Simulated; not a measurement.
Reactions of `N#C[SiH2]N[SiH3]`.

Gas-phase electronic energies from the program, PBE0-D4/def2-TZVP geometries. CBS: MP2 limit from def2 TZ/QZ plus the TZ coupled-cluster correction, frozen cores. This one scheme is used for every species, atoms too. Functionals use def2-TZVPP. B3LYP here is the variant with VWN-RPA as its local correlation; programs differ in this. No spin–orbit coupling; open shells (•) take unrestricted orbitals. Spin–orbit coupling would lower the free atoms: a little for C, Si. Bonds to Br are less sure, by a few kJ/mol each and by 10 to 20 or more in all where they break to atoms, as the def2 sets lack core-valence functions. Scalar relativity is left out up to krypton. One conformer a species, not always the lowest.

| reaction | B3LYP-D4 (kJ/mol) | r2SCAN-D4 (kJ/mol) | ωB97M-V (kJ/mol) |
| --- | --- | --- | --- |
| `N#C[SiH2]N[SiH3]` + HBr → `[SiH3]N[SiH2]Br` + `C#N` | -57 | -60 | -60 |
| `N#C[SiH2]N[SiH3]` → C• + 6 H• + 2 N• + 2 Si• | 3992 | 3952 | 3999 |
| `N#C[SiH2]N[SiH3]` + `O[SiH3]` → `[SiH3]N[SiH2]O[SiH3]` + `C#N` | -83 | -79 | -80 |
| `N#C[SiH2]N[SiH3]` + HCl → `N#C[SiH2]Cl` + `N[SiH3]` | -22 | -26 | -23 |
| `N#C[SiH2]N[SiH3]` + H–F → `F[SiH2]N[SiH3]` + `C#N` | -108 | -109 | -109 |
| `N#C[SiH2]N[SiH3]` → `[NH][SiH3]`• + `N#C[SiH2]`• | 459 | 447 | 486 |
| `N#C[SiH2]N[SiH3]` + H₂S → `[SiH3]N[SiH2]S` + `C#N` | -19 | -22 | -20 |
| `N#C[SiH2]N[SiH3]` + `C=N` → `C=N[SiH2]N[SiH3]` + `C#N` | -2 | -1 | -1 |
| `N#C[SiH2]N[SiH3]` + `P[SiH2]Cl` → `N#C[SiH2]P` + `[SiH3]N[SiH2]Cl` | -9 | -10 | -9 |
| `N#C[SiH2]N[SiH3]` + PH₃ → `N#C[SiH2]P` + `N[SiH3]` | 46 | 39 | 47 |

(1) Give the CCSD(T)/CBS values in the same order. (An estimate is asked.)

Largest T1 diagnostic: 0.027, for `N#C[SiH2]`•, so its coupled-cluster energy is less sure.

Answers

(1) The calculation gave: -61, 3983, -82, -21, -105, 491, -21, 0, -8, 46 kJ/mol.

Wall times of runs on species here (2 to 14 atoms): PBE0-D4/def2-TZVPP single point (21 runs), 0.15 to 5.5 s each on 2 to 4 threads, plus one NVIDIA H100 GPU for one of the runs; PBE0-D4/def2-TZVP vibrational analysis (19 runs), 1.2 s to 3.5 min each on 2 to 4 threads, plus one NVIDIA H100 GPU for one of the runs. They ran on various AMD EPYC, Arm Neoverse and Intel Xeon processors (where recorded). Some hosts and some GPUs were shared, and the program was a development build.
